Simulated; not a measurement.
Consider the formal exchange of groups at a K–N bond: `[NH2][K]` + `CCC(=O)N(C)C` → `C[N](C)[K]` + `CCC(N)=O`.

Program: an electronic-structure code. Geometries: PBE0-D4/def2-TZVP. ΔE: electronic, gas phase. CBS: MP2 limit from def2 TZ/QZ plus the TZ coupled-cluster correction, frozen cores. DFT in def2-TZVPP. For K outer-core shells are correlated without core-valence functions, which leaves a few kJ/mol of doubt a bond. Scalar relativity is left out up to krypton. Each species was taken in one conformer, which may not be the lowest.

```json
{"level": "PBE0-D4", "ΔE (eV)": "0.10"}
{"level": "B2PLYP", "ΔE (eV)": "0.11"}
{"level": "HF/def2-TZVPP", "ΔE (eV)": "0.01"}
{"level": "CCSD/def2-TZVPP", "ΔE (eV)": "0.13"}
```

(1) What does CCSD(T)/CBS give? (An estimate is asked.)

Largest T1 diagnostic among the species: 0.013.

Answers

(1) The program gave: +0.20 eV. The listed levels differ from it by -0.10, -0.09, -0.19, -0.07 eV.

From BLYP to BHLYP (50 % exact exchange), in def2-TZVPP and without D4, ΔE moves by +0.04 eV. The D4 term adds +0.07 eV with B3LYP and +0.04 eV with PBE0; it sums over pairs of atoms, weighted by their polarisabilities, and B3LYP, whose exchange is more repulsive, gets the larger term. In def2-TZVPP, CCSD(T) changes the Hartree–Fock value by +0.14 eV (the triples alone add +0.02 eV) and MP2 changes it by +0.17 eV.

B3LYP here is the variant with VWN-RPA as its local correlation; programs differ in this.

CCSD(T)/CBS has its own doubt, a few kJ/mol and more with outer-core shells, so smaller differences from it don't rank the levels.

Wall times of runs on species here (4 to 18 atoms): PBE0-D4/def2-TZVPP single point (4 runs), 1.1 to 6.5 s each on 2 to 4 threads, plus one NVIDIA H100 GPU for one of the runs; PBE0-D4/def2-TZVP vibrational analysis (3 runs), 18 s to 2.4 min each on 2 to 4 threads. They ran on AMD EPYC 7R13 or Arm Neoverse V1 (where recorded). Some hosts and some GPUs were shared, so the times are rough. The program was a development build.
